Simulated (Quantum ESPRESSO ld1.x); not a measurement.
Species: No I. Configuration: [Rn] 5f14 7s2 (the NIST ground configuration).

Method: scalar-relativistic Kohn-Sham, LDA (Slater exchange, Perdew-Wang correlation), spin-polarised, spherical densities, point nucleus; computed with ld1.x of Quantum ESPRESSO 7.5.

Energy parts (eV):
total: -995253.0
kinetic: 1238274.4
electron-nucleus: -2583385.3
Hartree: 364957.2
exchange-correlation: -15099.3

Orbitals (lengths in bohr, moments of r in powers of bohr; <r^-3> diverges for s and p1/2; r(90%) holds 90 % of the orbital's charge):
orbital  occ.  eigenvalue (eV)   <1/r>      <r>  <r^-3>  r(90%)
1s          2          -150366   151.3  0.01158       -  0.0217
2s          2         -29294.6   35.65  0.04859       -  0.0764
2p          6         -23248.6   27.62  0.04693   74790  0.0770
3s          2         -7626.29   12.95   0.1259       -   0.185
3p          6         -5989.15   10.74   0.1329   18910   0.199
3d         10         -4807.04   9.831   0.1216    1885   0.188
4s          2         -2050.72   5.673   0.2699       -   0.386
4p          6         -1519.36   4.811   0.2962    5248   0.427
4d         10         -1069.18   4.335   0.3058   486.0   0.451
4f         14         -619.414   3.996   0.2946   112.7   0.451
5s          2         -474.145   2.642   0.5442       -   0.766
5p          6         -302.306   2.221   0.6210    1387   0.882
5d         10         -146.513   1.867   0.7160   108.1    1.04
5f         14          -5.9469   1.278    1.061   13.14    1.72
6s          2         -64.3229   1.108    1.203       -    1.71
6p          6         -25.8613  0.8263    1.566   195.3    2.29
7s          2          -4.3454  0.3365    3.708       -    5.53

The highest occupied level is 7s at -4.345 eV. Summed over all electrons, <r^2> = 83.83 bohr^2, which gives a Langevin (diamagnetic) susceptibility term of -66.4 x 10^-6 cm^3/mol. The density falls to 0.001 e/bohr^3 at r = 4.92 bohr.

The run behind this needed 1.3 s on one thread (processor not recorded).
